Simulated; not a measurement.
An input meant for the cluster Nb₂B₂ (charge 0, singlet).

```yaml
crystal:
  periodic: [false, false, false]
  atoms:
    - {symbol: Nb, position_ang: [0.370545, 0.033700, -1.460852]}
    - {symbol: Nb, position_ang: [-0.044353, -1.506230, 0.043676]}
    - {symbol: B, position_ang: [-0.017725, 1.275825, 0.181449]}
    - {symbol: B, position_ang: [-0.308457, 0.196705, 1.235737]}
basis:
  gaussian: {orbitals: def2-TZVP}
magnetization: {spin_polarized: true, initial_magnetization: 8}
hamiltonian: {xc: {name: wB97X}}
scf: {omitted_lower_state_checks: [starts]}
```

```sh
$ dft run in.yaml --threads 2 --pin off --events-out ev --progress --plain --max-ram 4352MiB
```

Shortened log:

```
Functional definition: wB97X
1022 factors; their error is unknown
270 factors; integrals over basis functions are off by at most 2.0e-5 eV
mean field evaluation 1: about -4433.4000 eV, gradient 3.3e1 eV
mean field evaluation 2: about -4429.3146 eV, gradient 4.3e1 eV
mean field evaluation 4: about -4439.5100 eV, gradient 3.2e0 eV
mean field evaluation 8: about -4439.7694 eV, gradient 5.1e-1 eV
mean field evaluation 16: about -4439.8494 eV, gradient 2.8e-2 eV
mean field evaluation 32: about -4439.8495 eV, gradient 1.1e-4 eV
mean field -4439.84946985 eV, -163.1614585787 hartree, gradient 1.3e-5 eV, S^2 20.030211; 0 other end points of the search recorded, 0 dependent functions left out
reference -4439.84946495 eV, -163.1614583990 hartree; 22, 14 occupied and 120, 128 virtual orbitals, 1022 factors
Total energy: -4439.84946495 eV, -163.1614583990 hartree
Checks for a lower state left out: starts
```

In this input the spin is set far too high (8 unpaired electrons typed, 0 in the singlet as meant). The run converged. The result belongs to that input, not to the species as meant.

In the def2 sets Nb takes a core potential; there is no spin–orbit coupling.

Cost: the run behind this (4 atoms in its input) took 59 s of wall time on 2 threads of Arm Neoverse V2. The host was shared, so the time is rough. The program was a development build.
